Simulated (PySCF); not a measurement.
Isomers of C7H13Ga, from PBE0-D3(BJ)/def2-SVP geometry optimisation, gas phase (PySCF). One conformer each, no zero-point energy, no frequencies.

Problem. Which is lowest in electronic energy at this level?
A. `[CH2:1]1[CH2:2][GaH:3][C@@H:4]([CH:5]2[CH2:6][CH2:7]2)[CH2:8]1` with Ga3–C4–C5–C6 73°, C8–C1–C2–Ga3 37°, C1–C2–Ga3–C4 -13°, C2–Ga3–C4–C5 -140°, C4–C5–C6–C7 113°: A = 2457, B = 1033, C = 816.4 MHz, dipole 0.28 D
B. `[CH2:1]=[CH:2][CH2:3][Ga:4]1[CH2:5][CH2:6][CH2:7][CH2:8]1` with C1–C2–C3–Ga4 -83°, C2–C3–Ga4–C5 96°, C3–Ga4–C5–C6 -158°, Ga4–C5–C6–C7 -36°, C5–C6–C7–C8 52°, C6–C7–C8–Ga4 -36°: A = 2896, B = 956.4, C = 895.6 MHz, dipole 0.66 D
C. `[CH2:1]1[CH2:2][CH2:3][Ga:4]([CH:5]2[CH2:6][CH2:7]2)[CH2:8]1` with C3–Ga4–C5–C6 -141°, C8–C1–C2–C3 52°, C1–C2–C3–Ga4 -36°, C2–C3–Ga4–C5 -168°, Ga4–C5–C6–C7 -109°: A = 3858, B = 906.5, C = 801.2 MHz, dipole 0.82 D

Solution. B. That is `C=C[CH2][Ga]1[CH2]CC[CH2]1`, 2.5 kcal/mol below the next.

```csv
SMILES,mapped SMILES,E (Eh),relative (kcal/mol),relative (kJ/mol),dipole (D)
C=C[CH2][Ga]1[CH2]CC[CH2]1,[CH2:1]=[CH:2][CH2:3][Ga:4]1[CH2:5][CH2:6][CH2:7][CH2:8]1,-2198.38067,0.0,0.0,0.66
C1C[CH2][Ga]([CH]2CC2)[CH2]1,[CH2:1]1[CH2:2][CH2:3][Ga:4]([CH:5]2[CH2:6][CH2:7]2)[CH2:8]1,-2198.37664,2.5,10.6,0.82
C1[CH2][GaH][C@@H](C2CC2)C1,[CH2:1]1[CH2:2][GaH:3][C@@H:4]([CH:5]2[CH2:6][CH2:7]2)[CH2:8]1,-2198.36743,8.3,34.8,0.28
```

As drawn, the lowest has a C=C bond outside aromatic rings, which the highest lacks; the highest has a three-membered ring, which the lowest lacks.

Run times: 3 timed runs behind this (PBE0-D3(BJ)/def2-SVP geometry optimisation; inputs of 21 atoms) needed 2.4 to 17 min of wall time each, on one thread of AMD EPYC 7R43 or Arm Neoverse N1 (where recorded). Some hosts were shared with other jobs.
